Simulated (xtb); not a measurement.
xtb input (GFN2-xTB):

```bash
xtb mol.xyz --gfn 2 --sp --chrg -1 --uhf 0
```
mol.xyz:
```
4

Ti    -0.00000000     0.00000000    -0.00000000
F     -1.51471230    -0.93382908     0.02815765
F      0.01926686     1.64401253    -0.68120082
F      1.49544544    -0.71018345     0.65304317
```

End of the output:

```
         :::::::::::::::::::::::::::::::::::::::::::::::::::::
         ::                     SUMMARY                     ::
         :::::::::::::::::::::::::::::::::::::::::::::::::::::
         :: total energy             -16.224285287215 Eh    ::
         :: gradient norm              0.008919060666 Eh/a0 ::
         :: HOMO-LUMO gap              0.819824861734 eV    ::
         ::.................................................::
         :: SCC energy               -16.245817557352 Eh    ::
         :: -> isotropic ES            0.188379107036 Eh    ::
         :: -> anisotropic ES         -0.003349239930 Eh    ::
         :: -> anisotropic XC          0.000950124751 Eh    ::
         :: -> dispersion             -0.001503732642 Eh    ::
         :: repulsion energy           0.021532270137 Eh    ::
         :: add. restraining           0.000000000000 Eh    ::
         :: total charge              -1.000000000001 e     ::
         :::::::::::::::::::::::::::::::::::::::::::::::::::::

           -------------------------------------------------
          |                Property Printout                |
           -------------------------------------------------

    * Orbital Energies and Occupations

         #    Occupation            Energy/Eh            Energy/eV
      -------------------------------------------------------------
         1        2.0000           -0.6040516             -16.4371
         2        2.0000           -0.5946105             -16.1802
         3        2.0000           -0.5946105             -16.1802
         4        2.0000           -0.2951961              -8.0327
         5        2.0000           -0.2848626              -7.7515
         6        2.0000           -0.2725515              -7.4165
         7        2.0000           -0.2725515              -7.4165
         8        2.0000           -0.2672514              -7.2723
         9        2.0000           -0.2672514              -7.2723
        10        2.0000           -0.2657661              -7.2319
        11        2.0000           -0.2657661              -7.2319
        12        2.0000           -0.2650618              -7.2127
        13        2.0000           -0.0711013              -1.9348 (HOMO)
        14        0.0000           -0.0409733              -1.1149 (LUMO)
Note: The following floating-point exceptions are signalling: IEEE_DENORMAL
normal termination of xtb
        15        0.0000           -0.0409733              -1.1149
        16                          0.0061162               0.1664
        17                          0.0061162               0.1664
        18                          0.2192376               5.9658
        19                          0.3830272              10.4227
        20                          0.6994750              19.0337
        21                          0.6994750              19.0337
      -------------------------------------------------------------
                  HL-Gap            0.0301280 Eh            0.8198 eV
             Fermi-level           -0.0563666 Eh           -1.5338 eV

     #   Z          covCN         q      C6AA      α(0)
     1  22 Ti       1.991     0.405   216.684    36.041
     2   9 F        0.664    -0.468    14.438     4.485
     3   9 F        0.664    -0.468    14.438     4.485
     4   9 F        0.664    -0.468    14.438     4.485

 Mol. C6AA /au·bohr⁶  :        628.140347
 Mol. C8AA /au·bohr⁸  :      40607.681476
 Mol. α(0) /au        :         49.496445

Wiberg/Mayer (AO) data.
largest (>0.10) Wiberg bond orders for each atom

 ---------------------------------------------------------------------------
     #   Z sym  total        # sym  WBO       # sym  WBO       # sym  WBO
 ---------------------------------------------------------------------------
     1  22 Ti   2.644 --     2 F    0.881     3 F    0.881     4 F    0.881
     2   9 F    0.935 --     1 Ti   0.881
     3   9 F    0.935 --     1 Ti   0.881
     4   9 F    0.935 --     1 Ti   0.881
 ---------------------------------------------------------------------------

Topologies differ in total number of bonds
Writing topology from bond orders to xtbtopo.mol

molecular dipole:
                 x           y           z       tot (Debye)
 q only:       -0.000      -0.000      -0.000
   full:       -0.000      -0.000      -0.000       0.000
molecular quadrupole (traceless):
                xx          xy          yy          xz          yz          zz
 q only:       -3.422      -0.964      -2.288      -2.310       4.039       5.710
  q+dip:       -3.564      -1.004      -2.383      -2.406       4.207       5.946
   full:       -3.072      -0.865      -2.054      -2.074       3.626       5.126

           -------------------------------------------------
          | TOTAL ENERGY              -16.224285287215 Eh   |
          | GRADIENT NORM               0.008919060666 Eh/α |
          | HOMO-LUMO GAP               0.819824861734 eV   |
           -------------------------------------------------

------------------------------------------------------------------------
------------------------------------------------------------------------
 total:
 SCF:
```

This state (charge -1, singlet) is run at the relaxed geometry of the species with charge 0 and multiplicity 2.
